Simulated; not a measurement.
Relaxation path of Ta(O)F3 (intended: SMILES [O]=[Ta]([F])([F])[F]) (positions of Ta1 and F4 exchanged). Calculation: PBE-D3(BJ)/def2-TZVP with def2 ECPs, restricted.

```xyz
5

Ta    -1.2678    -1.0843    -0.7480
O      1.0515     0.5614    -1.2459
F      0.9878    -0.9318     1.2222
F      0.0127     0.0076    -0.0182
F     -0.7842     1.4471     0.7899
```
Charge 0, spin multiplicity 1.

Energy above the end point at the optimiser's evaluations (trial steps that it rejected included):

```
evaluation  kcal/mol
----------  --------
1             532.22
2             497.50
3             456.32
4             380.38
5             292.54
6             247.65
7             195.77
8             136.16
9              80.63
10             39.33
11             17.67
12              5.17
13              0.07
14              0.00
15              0.00
16              0.00
```

Distances along the way (Å):

| evaluation | Ta1–O2 | Ta1–F5 | Ta1–F3 |
|---|---|---|---|
| 1 | 2.89 | 3.00 | 3.00 |
| 4 | 2.00 | 2.90 | 2.89 |
| 7 | 1.70 | 2.57 | 2.50 |
| 10 | 1.75 | 1.96 | 1.96 |
| 13 | 1.73 | 1.88 | 1.88 |
| 16 | 1.73 | 1.88 | 1.88 |

Outcome: the intended bonds are there; minimum (C3v). Spin–orbit coupling is left out, which matters for heavy atoms.
